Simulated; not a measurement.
Calculated with an electronic-structure code (gas phase, PBE0-D4/def2-TZVP geometries, no zero-point term in ΔE). CBS: MP2 limit from def2 TZ/QZ plus the TZ coupled-cluster correction, frozen cores. Functionals use def2-TZVPP. B3LYP here is the variant with VWN-RPA as its local correlation; programs differ in this. Each species was taken in one conformer, which may not be the lowest. Close contacts that the SMILES don't draw, and that count in the energies: H···Al 1.96 Å in `C[SiH]([SiH3])[S][AlH2]`.

Consider the formal exchange of groups at the Si–S bond: `C[SiH]([SiH3])[S][AlH2]` + `CC=S` → `C[SiH]([SiH3])C=S` + `C[S][AlH2]`.

| species | B3LYP energy (Eh) |
| --- | --- |
| `C[SiH]([SiH3])[S][AlH2]` | -1263.33394 |
| `CC=S` | -476.85157 |
| `C[SiH]([SiH3])C=S` | -1058.30828 |
| `C[S][AlH2]` | -681.83948 |

Problem. Work out ΔE.

Solution. ΔE = (-1058.30828) + (-681.83948) − (-1263.33394) − (-476.85157) = 0.03775 Eh = +99.1 kJ/mol. CCSD(T)/CBS gives +109.7 kJ/mol.

Largest T1 diagnostic among the species: 0.016.

The D4 term adds +3.9 kJ/mol with B3LYP and +2.1 kJ/mol with PBE0; it sums over pairs of atoms, weighted by their polarisabilities, and B3LYP, whose exchange is more repulsive, gets the larger term. From PBE to PBE0 (25 % exact exchange), in def2-TZVPP and without D4, ΔE moves by +5.7 kJ/mol.

Wall-clock times of runs on species here (7 to 14 atoms): PBE0-D4/def2-TZVPP single point (4 runs), 1 to 6.5 s each on 2 to 4 threads; CCSD(T)/def2-TZVPP single point (4 runs), 3.2 s to 17 min each on 2 to 4 threads, plus one NVIDIA H100 GPU for one of the runs. They ran on various AMD EPYC and Arm Neoverse processors. The hosts and some GPUs were shared, so the times are rough. The program was a development build.
